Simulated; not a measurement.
All-electron atom: the dubnium ion Db2+ in [Rn] 5f14 6d2 7s1 (the NIST ground configuration).

Method: scalar-relativistic Kohn-Sham, PBEsol, spin-polarised, spherical densities, point nucleus; open shells are filled with parallel spins first (spin-orbit coupling, left out, can overturn this in heavy ions); computed with a radial shooting solver on a logarithmic mesh with Libxc functionals.

Energy parts (hartree):
part                        energy
total                  -39509.8066
kinetic                 50208.8260
electron-nucleus      -103411.4149
Hartree                 14287.7509
exchange-correlation     -594.9686

Orbitals (lengths in bohr, moments of r in powers of bohr; r(max) is where P^2 peaks):
orbital  occ.  eigenvalue (hartree)    r(max)
1s up       1             -5966.013  0.006168
1s down     1             -5966.013  0.006168
2s up       1             -1177.991   0.03865
2s down     1             -1177.989   0.03865
2p up       3             -919.2175   0.03477
2p down     3             -919.2159   0.03477
3s up       1             -309.9854    0.1109
3s down     1             -309.9848    0.1109
3p up       3             -240.3193    0.1176
3p down     3             -240.3187    0.1176
3d up       5             -192.9236   0.09690
3d down     5             -192.9225   0.09690
4s up       1             -85.46065    0.2457
4s down     1             -85.45921    0.2457
4p up       3             -62.89503    0.2704
4p down     3             -62.89360    0.2704
4d up       5             -44.83584    0.2728
4d down     5             -44.83418    0.2728
4f up       7             -27.17036    0.2315
4f down     7             -27.16886    0.2315
5s up       1             -20.99022    0.4949
5s down     1             -20.98717    0.4950
5p up       3             -13.64452    0.5604
5p down     3             -13.64184    0.5605
5d up       5              -7.29767    0.6210
5d down     5              -7.29469    0.6210
6s up       1              -3.75584     1.019
6s down     1              -3.73772     1.018
6p up       3              -2.01196     1.250
6p down     3              -1.97147     1.244
5f up       7              -1.50852    0.7223
5f down     7              -1.49793    0.7218
7s up       1              -0.79507     2.451
6d up       2              -0.71699     1.768
7s down     0              -0.70870     2.456
6d down     0              -0.64061     1.729

The highest occupied level is 6d up at -19.510 eV. The density falls to 0.001 e/bohr^3 at r = 4.07 bohr. For comparison, the ionisation energy in NIST's Atomic Spectra Database is 23 eV (theoretical). In exact Kohn-Sham theory the highest level is minus the ionisation energy, but local and semilocal functionals leave it too shallow, through self-interaction and a potential that decays too fast; potentials with the right tail come closer. Summed over all electrons, <r^2> = 59.70 bohr^2, which gives a Langevin (diamagnetic) susceptibility term of -47.3 x 10^-6 cm^3/mol.

Timing: the calculation behind this needed 0.55 s on one thread (processor not recorded).
